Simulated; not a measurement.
The gradient vanishes at this geometry of [GeH2]+ (point group C2v).

```xyz
3

Ge    -0.0008    -0.0447     0.4973
H     -0.0250    -1.3073    -0.3680
H      0.0258     1.3518    -0.1292
```
Charge +1, spin multiplicity 2.

Minimum or saddle, according to frozen-core MP2/def2-TZVP, unrestricted as run?

Minimum. Modes (cm⁻¹): 848, 2154, 2236. At this point <S²> of the reference = 0.76.
